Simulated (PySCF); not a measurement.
An unknown gives this computed stick spectrum. Method used: PySCF, TDDFT CAM-B3LYP/def2-SVPD, vertical, gas phase, core orbitals frozen in the response. Geometries: GFN2-xTB, one conformer each.

```
state  E (eV)  λ (nm)       f
   S1    6.97   178.0  0.0011
   S2    7.01   176.8   0.019
   S3    7.51   165.2   0.021
   S4    7.62   162.8  0.0082
   S5    7.69   161.2   0.017
   S6    7.98   155.3   0.203
   S7    8.11   152.8   0.124
   S8    8.18   151.6   0.059
```

Triplets computed (Tamm–Dancoff): 6.26, 6.66, 6.81 eV.

Question: Which structure fits? All have the formula C3H12OSi2.
A. `C[SiH2]O[SiH](C)C`
B. `C[C@H](CO)[SiH2][SiH3]`
C. `C(CO)[SiH2]C[SiH3]`
D. `CO[Si](C)(C)[SiH3]`

Answer: B. Its S1 lies at 6.97 eV; the nearest of the others has S1 at 7.22 eV. S1 is HOMO→LUMO (37%), HOMO-2→LUMO (33%). Löwdin shares by element: HOMO silicon 44%, carbon 16% or more, oxygen 7% (atoms not listed hold the other 33%); LUMO oxygen 32%, hydrogen 18% or more, carbon 12% or more, silicon 8% or more (atoms not listed hold the other 31%). At the same level the other candidates give, for their lowest levels:
- `OCC[SiH2]C[SiH3]`: 7.22 eV (f 0.007); 7.83 eV (f 0.003); 8.02 eV (f 0.002); 8.06 eV (f 0.030); 8.16 eV (f 0.013); T1 6.91 eV; HOMO -9.40, LUMO 0.92 eV
- `CO[Si](C)(C)[SiH3]`: 6.63 eV (f 0.029); 6.95 eV (f 0.052); 7.17 eV (f 0.038); 7.44 eV (f 0.023); 7.81 eV (f 0.045); T1 5.87 eV; HOMO -8.80, LUMO 1.05 eV
- `C[SiH2]O[SiH](C)C`: 7.64 eV (f 0.011); 7.68 eV (f 0.010); 7.98 eV (f 0.090); 8.09 eV (f 0.028); 8.20 eV (f 0.006); T1 7.35 eV; HOMO -9.39, LUMO 1.15 eV

Conformer computed: `[CH3:1][C@H:2]([CH2:3][OH:4])[SiH2:5][SiH3:6]`: C1–C2–C3–O4 -172°, C1–C2–Si5–Si6 -175°, H–O4–C3–C2 179°.

Time and hardware: 4 timed runs behind this (TDDFT CAM-B3LYP/def2-SVPD; inputs of 18 atoms) needed 71 to 97 s of wall time each, on one thread of Arm Neoverse N1 or Arm Neoverse V1. The hosts were shared, so the times are rough.
